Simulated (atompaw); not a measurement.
**How hard is this gallium PAW (atompaw) potential?**

```json
{"Element": "gallium", "Generator": "atompaw 4.2.0.5", "Type": "PAW", "Functional": "PBE", "Relativity": "scalar-relativistic", "Frozen core": "[Ar] 3d10", "Valence charge": "3", "Reference configuration": "4s2 4p1", "Partial waves": "4s (bound): rc 2.15 bohr; 4s channel at 1 Ry: rc 1.75 bohr; 4p (bound): rc 2.15 bohr; 4p channel at 0.55 Ry: rc 2.15 bohr", "Local potential": "bessel scheme, radius 2.00 bohr", "Core correction": "smooth core density matched at 1.02 bohr", "Augmentation charge": "sinc compensation charge, radius 2.05 bohr; PAW radius 2.15 bohr; waves and projectors: custom polynom2 7 10 vanderbiltortho"}
```

The pseudo-atom Hamiltonian at the reference potential is diagonalised in spherical Bessel functions j_l(qr) that vanish at 20 bohr, with q² up to the cutoff. All-electron valence levels (Ry): 4s -0.6577, 4p -0.1896.

Problem. How do the lowest levels (Ry) of each channel move with the cutoff, and are there ghosts?

Solution.

| cutoff (Ry) | s #1 | p #1 | d #1 | f #1 | Σ f·Δε (mRy) |
| --- | --- | --- | --- | --- | --- |
| 8 | -0.6566 | -0.1893 | 0.0474 | 0.1018 | 2.6 |
| 10 | -0.6575 | -0.1893 | 0.0474 | 0.1018 | 0.7 |
| 12 | -0.6577 | -0.1894 | 0.0473 | 0.1018 | 0.2 |
| 15 | -0.6577 | -0.1895 | 0.0473 | 0.1018 | 0.1 |
| 400 | -0.6577 | -0.1896 | 0.0473 | 0.1018 | 0.0 |

Result: no extra level below or beside the all-electron valence levels (s, p, d, f tested); 10 mRy is reached at 8 Ry and 1 mRy at 10 Ry.

Run time: the atompaw run behind this needed 5.7 s of wall time on one thread (processor not recorded).
